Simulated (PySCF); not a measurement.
## 19F chemical shifts

[PySCF 2.14.0 with density-fitted response routines: NMR shieldings at PBE0/pcSseg-1/GIAO; geometry: GFN2-xTB; relativity neglected; single conformer; one averaged value for each set of equivalent atoms; no solvent]

Shieldings were converted by a linear fit to measured shifts: 19F (scatter 6.0 ppm rms, 7.0 ppm with the 5 outliers that the fit left out vs CFCl3, solution or neat liquid, with a term for F on sp3 carbon). Occasional misses reach two or three times the rms, and more in compound classes unlike the fitted ones.

Problem. Give the 19F shifts of `N#C[Si@@H](CF)C(F)F`, `N[SiH2][SiH2][C@@H]1CCC[C@@H]1F`.

Solution. 
```
                                            compound                    environment  δ (ppm)
[N:1]#[C:2][Si@@H:3]([CH2:4][F:5])[CH:6]([F:7])[F:8]    F8: fluorine of a CF2 group   -122.9
[N:1]#[C:2][Si@@H:3]([CH2:4][F:5])[CH:6]([F:7])[F:8]    F7: fluorine of a CF2 group   -128.8
[N:1]#[C:2][Si@@H:3]([CH2:4][F:5])[CH:6]([F:7])[F:8]  F5: fluorine on an sp3 carbon   -272.1
                     N[SiH2][SiH2][C@@H]1CCC[C@@H]1F      fluorine on an sp3 carbon   -163.6
```

Problem. Order these by 19F shift, lowest first.
A. C=C(F)C[Si@@](C)([SiH3])NC
B. FCC1(OC[SiH3])C[SiH2]C1
C. C[C@@H](F)[C@@H]1CC[Si@@H]1N[SiH3]

Solution. B (-209.1 ppm, fluorine on an sp3 carbon), C (-169.0 ppm, fluorine on an sp3 carbon), A (-89.9 ppm, vinylic fluorine).

Time and hardware: 5 timed runs behind this (PBE0/pcSseg-1 NMR shielding; inputs of 12 to 23 atoms) took 58 s to 2.4 min of wall time each (median 2 min), on one thread of Arm Neoverse N1 or Intel Xeon at 2.5 GHz. The hosts were shared, so the times are rough.
